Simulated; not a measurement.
RhCl tetraphenylporphyrin (C₄₄H₂₈ClN₄Rh), relaxed as a singlet with RKS PBE-D4/def2-SVP, starting from the force-field geometry. Force threshold 0.03 eV/Å.

In the def2 sets Rh takes a core potential; there is no spin–orbit coupling. Single mean-field runs in def2-SVP are fitted with def2-universal-jkfit.

Start:

```xyz
78

C     7.650    1.221    0.706
C     6.727    1.920    1.497
C     5.372    1.717    1.386
C     4.879    0.784    0.467
C     5.789    0.070   -0.349
C     7.160    0.282   -0.209
C     3.438    0.561    0.322
C     2.877   -0.435    1.151
C     3.545   -1.246    2.065
C     2.622   -2.060    2.676
C     1.376   -1.839    2.133
N     1.518   -0.803    1.183
C     0.158   -2.466    2.477
C     0.237   -3.540    3.484
C     0.066   -3.190    4.847
C     0.150   -4.214    5.820
C     0.359   -5.540    5.443
C     0.538   -5.863    4.090
C     0.480   -4.882    3.116
C    -1.096   -2.205    1.924
C    -2.293   -2.850    2.250
C    -3.326   -2.293    1.484
C    -2.766   -1.293    0.625
N    -1.387   -1.257    0.935
C    -3.453   -0.507   -0.274
C    -4.906   -0.734   -0.426
C    -5.391   -1.670   -1.321
C    -6.779   -1.883   -1.444
C    -7.668   -1.150   -0.644
C    -7.182   -0.227    0.288
C    -5.785   -0.010    0.399
C    -2.896    0.489   -1.098
C    -3.570    1.295   -2.022
C    -2.645    2.156   -2.634
C    -1.381    1.873   -2.076
N    -1.506    0.849   -1.108
C    -0.157    2.521   -2.411
C    -0.266    3.596   -3.428
C    -0.075    3.265   -4.784
C    -0.140    4.251   -5.757
C    -0.399    5.589   -5.396
C    -0.562    5.910   -4.033
C    -0.499    4.929   -3.064
C     1.081    2.265   -1.869
C     2.302    2.905   -2.192
C     3.293    2.338   -1.405
C     2.760    1.372   -0.593
N     1.371    1.302   -0.872
H     8.694    1.385    0.803
H     7.149    2.648    2.217
H     4.678    2.292    2.012
H     5.417   -0.655   -1.056
H     7.856   -0.286   -0.834
H     4.616   -1.193    2.307
H     2.888   -2.806    3.423
H    -0.117   -2.183    5.142
H     0.010   -3.949    6.882
H     0.432   -6.300    6.217
H     0.739   -6.876    3.837
H     0.622   -5.120    2.069
H    -2.422   -3.629    2.978
H    -4.355   -2.602    1.500
H    -4.699   -2.234   -1.952
H    -7.162   -2.606   -2.172
H    -8.724   -1.322   -0.750
H    -7.854    0.335    0.910
H    -5.413    0.722    1.106
H    -4.636    1.265   -2.243
H    -2.885    2.878   -3.364
H     0.091    2.233   -5.112
H    -0.019    4.010   -6.810
H    -0.441    6.354   -6.145
H    -0.761    6.924   -3.764
H    -0.648    5.158   -2.024
H     2.425    3.707   -2.933
H     4.351    2.664   -1.442
Rh    0.081   -0.274   -0.286
Cl    0.465   -1.842   -1.874
```

Estimate the energy that the relaxation releases and the steps that it takes.

48.2 kcal/mol, in 6 steps; 98 s on 4 threads of AMD EPYC 7R13 on a shared host and a share (37 GiB) of an NVIDIA H100 80GB HBM3. No frequencies were taken in this run, so the end may be a saddle point.

Does the start keep its bonding and symmetry?

By distances, no bond broke or formed. The bond that changes most is N24–Rh77, from 2.15 to 2.04 Å (atoms count from 1). Point group Cs at the start, C4v at the end, both within 0.05 Å.

Predict the relaxed structure.


```xyz
78

C     7.653    1.198    0.687
C     6.759    1.922    1.492
C     5.377    1.711    1.374
C     4.874    0.774    0.450
C     5.777    0.052   -0.355
C     7.159    0.263   -0.236
C     3.400    0.553    0.326
C     2.815   -0.428    1.142
C     3.549   -1.239    2.089
C     2.643   -2.080    2.680
C     1.353   -1.785    2.097
N     1.474   -0.762    1.175
C     0.164   -2.449    2.439
C     0.240   -3.525    3.475
C     0.071   -3.213    4.839
C     0.144   -4.220    5.813
C     0.385   -5.550    5.434
C     0.554   -5.869    4.077
C     0.481   -4.863    3.102
C    -1.092   -2.164    1.881
C    -2.314   -2.848    2.243
C    -3.315   -2.304    1.483
C    -2.708   -1.286    0.654
N    -1.355   -1.202    0.925
C    -3.412   -0.505   -0.276
C    -4.883   -0.738   -0.411
C    -5.377   -1.677   -1.339
C    -6.758   -1.892   -1.464
C    -7.659   -1.173   -0.663
C    -7.174   -0.236    0.263
C    -5.794   -0.020    0.389
C    -2.830    0.489   -1.079
C    -3.563    1.295   -2.031
C    -2.657    2.136   -2.621
C    -1.368    1.846   -2.033
N    -1.497    0.853   -1.081
C    -0.176    2.498   -2.388
C    -0.250    3.561   -3.437
C    -0.074    3.238   -4.797
C    -0.144    4.239   -5.778
C    -0.390    5.572   -5.411
C    -0.566    5.901   -4.058
C    -0.496    4.901   -3.076
C     1.076    2.225   -1.817
C     2.300    2.905   -2.183
C     3.301    2.361   -1.423
C     2.693    1.346   -0.590
N     1.333    1.292   -0.831
H     8.737    1.364    0.780
H     7.141    2.657    2.218
H     4.672    2.276    2.003
H     5.384   -0.680   -1.077
H     7.856   -0.307   -0.870
H     4.626   -1.161    2.270
H     2.819   -2.838    3.450
H    -0.118   -2.169    5.131
H     0.011   -3.964    6.875
H     0.442   -6.340    6.198
H     0.744   -6.910    3.775
H     0.613   -5.107    2.037
H    -2.383   -3.644    2.992
H    -4.380   -2.558    1.475
H    -4.665   -2.238   -1.964
H    -7.132   -2.628   -2.192
H    -8.742   -1.343   -0.761
H    -7.876    0.331    0.894
H    -5.409    0.714    1.114
H    -4.640    1.217   -2.212
H    -2.833    2.895   -3.391
H     0.118    2.192   -5.079
H    -0.005    3.975   -6.838
H    -0.444    6.356   -6.182
H    -0.759    6.944   -3.764
H    -0.634    5.154   -2.014
H     2.368    3.702   -2.931
H     4.366    2.616   -1.414
Rh    0.006   -0.025   -0.026
Cl    0.391   -1.583   -1.648
```
Bond lengths: 48 × C–C 1.37 to 1.50 Å; 8 × C–N 1.38 Å; 4 × N–Rh 2.03 to 2.04 Å; 1 × Cl–Rh 2.28 Å; 28 × C–H 1.09 to 1.10 Å.
